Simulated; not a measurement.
The numbers below are computed, except where a source is named.
Question: The mean radii <r> (bohr) of the occupied orbitals of an atom or ion are listed with their occupations. Code: a radial shooting solver on a logarithmic mesh with Libxc functionals. Model: scalar-relativistic Kohn-Sham, LDA (Slater exchange, VWN5 correlation), spin-polarised, spherical densities, finite nucleus; Fermi nuclear charge, rms radius of each element as measured or else 0.836 A^(1/3) + 0.57 fm.

| orbital | occ. | <r> |
|---|---|---|
| 1s up | 1 | 0.01241 |
| 1s down | 1 | 0.01241 |
| 2s up | 1 | 0.05202 |
| 2s down | 1 | 0.05202 |
| 2p up | 3 | 0.04937 |
| 2p down | 3 | 0.04937 |
| 3s up | 1 | 0.1344 |
| 3s down | 1 | 0.1344 |
| 3p up | 3 | 0.1401 |
| 3p down | 3 | 0.1401 |
| 3d up | 5 | 0.1279 |
| 3d down | 5 | 0.1278 |
| 4s up | 1 | 0.2890 |
| 4s down | 1 | 0.2890 |
| 4p up | 3 | 0.3140 |
| 4p down | 3 | 0.3140 |
| 4d up | 5 | 0.3246 |
| 4d down | 5 | 0.3245 |
| 4f up | 7 | 0.3151 |
| 4f down | 7 | 0.3149 |
| 5s up | 1 | 0.5860 |
| 5s down | 1 | 0.5850 |
| 5p up | 3 | 0.6593 |
| 5p down | 3 | 0.6578 |
| 5d up | 5 | 0.7495 |
| 5d down | 5 | 0.7471 |
| 6s up | 1 | 1.156 |
| 6s down | 1 | 1.157 |
| 5f up | 4 | 0.9213 |
| 6p up | 2 | 1.318 |

Name the element and its charge. Open shells, if any, are filled with parallel spins first.

Answer: Z = 98, californium, charge +12: Cf12+ in [Hg] 5f4 6p2. The 1s radius gives Z: for a bare nucleus <r> = (2 gamma + 1)/(2Z) with gamma = sqrt(1 - (Z/c)^2), 0.01223 bohr for Z = 98, and screening makes it slightly larger (0.01241 here). The occupations add up to 86, and the charge is Z minus that.

The run behind this took 0.34 s of wall time on one thread (processor not recorded).
